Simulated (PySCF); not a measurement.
Isomers of C5H12BN, from PBE0-D3(BJ)/def2-SVP geometry optimisation, gas phase in PySCF 2.14.0. One conformer each, no zero-point energy, no frequencies.

Question: Which isomer lies lowest at this level?
A. `[NH2:1][BH:2][CH:3]1[CH2:4][CH2:5][CH2:6][CH2:7]1` with N1–B2–C3–C4 122°, B2–C3–C4–C5 164°, C3–C4–C5–C6 -32°, C4–C5–C6–C7 9°, C5–C6–C7–C3 17°: A = 5935, B = 1535, C = 1340 MHz, dipole 1.92 D
B. B(CNMe)Me3 (`C[N+]#[C-]->B(C)(C)C`): A = 3824, B = 1315, C = 1314 MHz, dipole 6.40 D
C. B(NCMe)Me3, `CC#N->B(C)(C)C`: A = 3830, B = 1340, C = 1339 MHz, dipole 7.05 D

Answer: A. That is `NBC1CCCC1`, 34.0 kcal/mol below the next.

```tsv
SMILES	mapped SMILES	E (Eh)	relative (kcal/mol)	relative (kJ/mol)	dipole (D)
NBC1CCCC1	[NH2:1][BH:2][CH:3]1[CH2:4][CH2:5][CH2:6][CH2:7]1	-276.88384	0.0	0.0	1.92
CC#N->B(C)(C)C	–	-276.82965	34.0	142.3	7.05
C[N+]#[C-]->B(C)(C)C	–	-276.80820	47.5	198.6	6.40
```

Timing: 3 timed runs behind this (PBE0-D3(BJ)/def2-SVP geometry optimisation; inputs of 19 atoms) took 76 to 90 s of wall time each, on one thread of Arm Neoverse V1 or Arm Neoverse V2 (where recorded). Some hosts were shared with other jobs, which can slow a run.
